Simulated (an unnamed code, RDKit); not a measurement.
System: dibromo(dimethyl)silane, C₂H₆Br₂Si, charge 0, multiplicity 1. SMILES: C[Si](C)(Br)Br

Atoms: Si1, C2, C3, Br4, Br5, H6, H7, H8, H9, H10, H11. Bonds: Si1-C2, Si1-C3, Si1-Br4, Si1-Br5, C2-H6, C2-H7, C2-H8, C3-H9, C3-H10, C3-H11.

Optimised bond lengths (Å) and angles (degrees) at several levels: UFF with RDKit; B3LYP-D3(BJ)/def2-TZVP with the unnamed code; wB97X-V/def2-TZVP with the unnamed code.

```
coordinate    UFF  B3LYP-D3(BJ)/def2-TZVP  wB97X-V/def2-TZVP
----------  -----  ----------------------  -----------------
Si1-C2      1.867                   1.857              1.855
Si1-Br4     2.255                   2.242              2.224
C2-H6       1.109                   1.090              1.093
C2-H7       1.109                   1.092              1.094
C2-Si1-C3   109.5                   114.2              114.3
C2-Si1-Br4  109.5                   108.5              108.6
```
